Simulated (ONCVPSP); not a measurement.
Hardness and transferability of assorted potentials

Generated with ld1.x 7.5 (TM, RRKJ, ultrasoft, PAW), atompaw 4.2 or ONCVPSP 4.0.1. The cutoff is in Ry: for ld1.x and atompaw files where the sum of valence levels is converged to 10 mRy in a Bessel basis, for ONCV files where the hardest occupied wave has 1 mHa per electron of residual kinetic energy. The error is the largest all-electron minus pseudo excitation energy over each file’s own test configurations (ionisations up to +4, promotions, holes and added fractions of an electron), all of which were solved. The labels leave out finer settings (local radius, basis sizes, second energies), which also bear on the numbers. Spin-polarised tests are not counted. The rows are a selection from randomly drawn settings: files with unsolved tests, undetermined cutoffs or missed reference levels are left out.

A true bound ghost makes a file unfit for plane-wave use even where its test errors are small: the radial tests pick states by their node count and pass the ghost by.

```tsv
element	potential	cutoff (Ry)	largest error (meV)	bound ghosts
B	ONCV, LDA (Perdew-Zunger), scalar-relativistic, rc 0.95/0.70 (sp), local smoothed, core correction no, reference 2s1.5, qcut 6.2/13.9, projectors 2/2	29	+49	s
O	ONCV, PBE, scalar-relativistic, rc 0.70/1.45/1.10 (spd), local s, core correction yes, reference 2s2 2p3, qcut 10.9/11/9, projectors 0/2/2	89	+397	none
Ne	ONCV, PBE, scalar-relativistic, rc 0.55/1.40 (sp), local smoothed, core correction no, reference 2s2 2p6, qcut 10.5/10.2, projectors 1/3	436	+1363	none
Si	ONCV, LDA (Perdew-Zunger), scalar-relativistic, rc 1.10/0.80/0.90 (spd), local smoothed, core correction no, reference 2s2 2p6 3s2 3p1.75, qcut 11.7/15.4/12.4, projectors 2/2/1	208	+297	none
S	ONCV, PW91, scalar-relativistic, rc 1.15/1.55/1.15 (spd), local s, core correction yes, reference 3s2 3p4, qcut 7.2/6.1/7.3, projectors 0/2/3	54	+51	none
S	ONCV, BLYP, scalar-relativistic, rc 1.15/1.25 (sp), local smoothed, core correction yes, reference 3s2 3p4, qcut 6.4/5.7, projectors 2/2	87	+56	s
Yb	ONCV, PBE, scalar-relativistic, rc 1.70/1.70/3.35 (spd), local smoothed, core correction yes, reference 5s2 5p6 5d1 6s1.75, qcut 6.1/7.1/5.3, projectors 2/2/3	44	-249	none
Po	ONCV, PBE, scalar-relativistic, rc 1.65/1.25/1.35 (spd), local smoothed, core correction yes, reference 5p6 5d10 6s1 6p5, qcut 3.5/9.6/12.4, projectors 2/2/2	78	-31	s
Md	ONCV, LDA (Perdew-Zunger), scalar-relativistic, rc 2.20/2.05/2.30/1.25 (spdf), local smoothed, core correction yes, reference 5f13 6s2 6p6 7s2, qcut 4.3/8.5/3.8/11.2, projectors 2/2/2/2	122	-16	s
```

Task: Fill in the row for He: ONCV, PBE, scalar-relativistic, rc 0.70/0.65 (sp), local smoothed, core correction no, reference 1s0.5, qcut 18.3/11.3, projectors 2/2.

Result: cutoff 167 Ry, largest error +27 meV, bound ghosts: none.

Timing: 10 timed runs behind this took 2.2 to 6.4 s of wall time each (median 2.8 s), on one thread (processor not recorded).
